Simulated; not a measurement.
Bk IV, 94 electrons, occupied as [Rn] 5f8 (the NIST ground configuration).

Calculated with a radial shooting solver on a logarithmic mesh with Libxc functionals: Dirac Kohn-Sham, PBE, spin-unpolarised, spherical densities, finite nucleus; open shells fill j = l - 1/2 first; Fermi nuclear charge, rms radius 5.82 fm (estimated from 0.836 A^(1/3) + 0.57 fm).

Energy parts (eV):
total: -876142.67
kinetic: 1104724.20
electron-nucleus: -2288243.49
Hartree: 321740.40
exchange-correlation: -14363.80

Orbitals (lengths in bohr, moments of r in powers of bohr; <r^-3> diverges for s and p1/2; r(max) is where P^2 peaks):
| orbital | occ. | eigenvalue (eV) | r(max) | <r^2> | <r> | <r^-3> |
|---|---|---|---|---|---|---|
| 1s1/2 | 2 | -131727.2 | 0.007361 | 0.0002249 | 0.01261 | - |
| 2s1/2 | 2 | -25132.57 | 0.04472 | 0.003282 | 0.05203 | - |
| 2p1/2 | 2 | -24312.93 | 0.03138 | 0.002229 | 0.04177 | - |
| 2p3/2 | 4 | -19316.89 | 0.04098 | 0.003388 | 0.05270 | 42910 |
| 3s1/2 | 2 | -6471.530 | 0.1266 | 0.02127 | 0.1358 | - |
| 3p1/2 | 2 | -6090.080 | 0.1167 | 0.01897 | 0.1271 | - |
| 3p3/2 | 4 | -4923.019 | 0.1356 | 0.02503 | 0.1467 | 10890 |
| 3d3/2 | 4 | -4317.839 | 0.1039 | 0.01865 | 0.1260 | 1949 |
| 3d5/2 | 6 | -4088.496 | 0.1088 | 0.02024 | 0.1317 | 1452 |
| 4s1/2 | 2 | -1719.276 | 0.2809 | 0.09752 | 0.2937 | - |
| 4p1/2 | 2 | -1543.016 | 0.2762 | 0.09651 | 0.2909 | - |
| 4p3/2 | 4 | -1230.673 | 0.3123 | 0.1228 | 0.3287 | 2961 |
| 4d3/2 | 4 | -950.4121 | 0.2993 | 0.1205 | 0.3234 | 503.0 |
| 4d5/2 | 6 | -894.0672 | 0.3094 | 0.1286 | 0.3344 | 363.8 |
| 4f5/2 | 6 | -524.9593 | 0.2599 | 0.1185 | 0.3190 | 92.82 |
| 4f7/2 | 8 | -509.6296 | 0.2642 | 0.1224 | 0.3243 | 86.23 |
| 5s1/2 | 2 | -411.5605 | 0.5756 | 0.4053 | 0.6020 | - |
| 5p1/2 | 2 | -340.1157 | 0.5888 | 0.4345 | 0.6219 | - |
| 5p3/2 | 4 | -261.5623 | 0.6616 | 0.5530 | 0.7019 | 740.9 |
| 5d3/2 | 4 | -156.5333 | 0.7049 | 0.6788 | 0.7731 | 106.7 |
| 5d5/2 | 6 | -144.8141 | 0.7281 | 0.7282 | 0.8008 | 75.87 |
| 6s1/2 | 2 | -81.6079 | 1.210 | 1.940 | 1.318 | - |
| 6p1/2 | 2 | -60.2483 | 1.311 | 2.388 | 1.459 | - |
| 6p3/2 | 4 | -47.2924 | 1.510 | 3.213 | 1.693 | 116.1 |
| 5f5/2 | 6 | -32.1404 | 0.8835 | 1.602 | 1.151 | 10.00 |
| 5f7/2 | 2 | -30.5732 | 0.9013 | 1.698 | 1.183 | 9.024 |

The highest occupied level is 5f7/2 at -30.573 eV. The electron density at the nucleus is 9.453e+06 e/bohr^3. The density falls to 0.001 e/bohr^3 at r = 3.42 bohr.

Run time: the calculation behind this took 0.18 s of wall time on one thread (processor not recorded).
